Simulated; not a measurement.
Reaction (hydrogenolysis of the In–C bond): `C[CH2][In]([OH])[OH]` + H₂ → `[OH][InH][OH]` + `CC`

Isolated molecules relaxed with PBE0-D4/def2-TZVP; ΔE leaves out vibrations. CCSD(T)/CBS is the MP2 limit (def2-TZVPP, def2-QZVPP) plus CCSD(T) − MP2 in def2-TZVPP, frozen cores. This one scheme is used for every species. DFT in def2-TZVPP. HSE06 is defined as in plane-wave codes. Elements past krypton have def2 core potentials. For In outer-core shells are correlated without core-valence functions, which leaves a few kJ/mol of doubt a bond. One conformer a species, not always the lowest.

(1) Is it downhill or uphill in electronic energy at CCSD(T)/CBS, and by how much? (Estimate.)

(2) What do these levels give: BLYP-D4, PBE0-D4, revPBE, r2SCAN, HSE06, HF/def2-TZVPP? (Estimate.)

Largest T1 diagnostic among the species: 0.017.

Answers

(1) The calculation gave: Downhill: ΔE = -40.5 kJ/mol.

(2) The program gave: BLYP-D4 -41.9, PBE0-D4 -50.3, revPBE -49.4, r2SCAN -50.0, HSE06 -55.0, HF/def2-TZVPP -78.8 kJ/mol.

The D4 term adds +8.6 kJ/mol with B3LYP and +4.9 kJ/mol with PBE0; it sums over pairs of atoms, weighted by their polarisabilities, and B3LYP, whose exchange is more repulsive, gets the larger term. From r2SCAN to r2SCAN0 (25 % exact exchange), in def2-TZVPP and without D4, ΔE moves by −5.2 kJ/mol. In def2-TZVPP, CCSD(T) changes the Hartree–Fock value by +33.7 kJ/mol (the triples alone add +6.1 kJ/mol) and MP2 changes it by +43.2 kJ/mol.

B3LYP here is the variant with VWN-RPA as its local correlation; programs differ in this.

Wall times of runs on species here (2 to 12 atoms): BLYP-D4/def2-TZVPP single point (4 runs), 0.1 to 3.6 s each; PBE0-D4/def2-TZVP vibrational analysis (4 runs), 0.15 s to 3.6 min each. They ran on 2 to 4 threads of Arm Neoverse V1 (where recorded). Some hosts were shared, so the times are rough. The program was a development build.
